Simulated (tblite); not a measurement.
A tight-binding relaxation on `C/C=C\C[N](CC)[GaH][F]`.

Computed with GFN2-xTB geometry optimisation, gas phase (tblite 0.8.0). Start geometry: from a force field or distance geometry. The input is one job of a driver script: a line of settings, then coordinates in Å.

Command:
```bash
OMP_NUM_THREADS=1 python probes_run.py task.json out
```

Input:
```
{"job": {"kind": "relax", "xc": "GFN2-xTB", "basis": "xTB"}, "charge": 0, "multiplicity": 1}
C      3.353100    -0.118100    -0.894200
C      2.652400     0.717100     0.120900
C      1.448100     0.497000     0.587500
C      0.530600    -0.574700     0.164000
N     -0.729100    -0.100200    -0.394300
C     -1.512600     0.544000     0.631200
C     -2.865300     1.048800     0.121500
Ga    -1.813800    -1.672000    -1.319700
F     -1.651100    -3.166000    -0.475200
H      4.426300    -0.102000    -0.580100
H      2.962200    -1.178200    -0.863400
H      3.230200     0.347200    -1.893500
H      3.206000     1.566300     0.546000
H      1.057200     1.198300     1.346700
H      0.950900    -1.258000    -0.608400
H      0.205500    -1.238000     1.045000
H     -0.978400     1.481800     0.967600
H     -1.710500    -0.176900     1.426100
H     -3.079300     1.972800     0.724700
H     -2.843000     1.290700    -0.937500
H     -3.626400     0.287500     0.398200
H     -3.223600    -1.348100    -2.214600
```

Output:
```
step      E/eV     max force
  0    -770.90878    2.366
  1    -771.15890    1.309
  2    -771.29996    1.155
  3    -771.39039    0.807
  4    -771.45413    0.616
  5    -771.49337    0.575
  6    -771.53630    0.495
  7    -771.56536    0.396
  8    -771.57934    0.253
  9    -771.58742    0.242
... (243 lines left out)
253    -772.08736    0.116
254    -772.08823    0.039
255    -772.08849    0.031
256    -772.08884    0.018
257    -772.08893    0.016
258    -772.08900    0.014
259    -772.08903    0.012
260    -772.08906    0.011
261    -772.08909    0.011
262    -772.08911    0.009
```

«max force» is the largest atomic force in eV/Å.

Question: From which step on does the largest force stay under 0.1 eV/Å, and how much energy is left to gain from there?

Answer: From step 254 (0.039 eV/Å), 0.9 meV above the end.

Summary of the converged run: energy lowered by 27.2 kcal/mol over 262 steps; largest atomic force 0.009 eV/Å at the end.

Question: Estimate the wall time. Hardware: one thread of an Arm Neoverse N1, no GPU, shared host with 64 logical CPUs at a one-minute load of 62.

Answer: About 4.0 s.
Labels such as C1 count atoms from 1, the log's own numbers from 0.
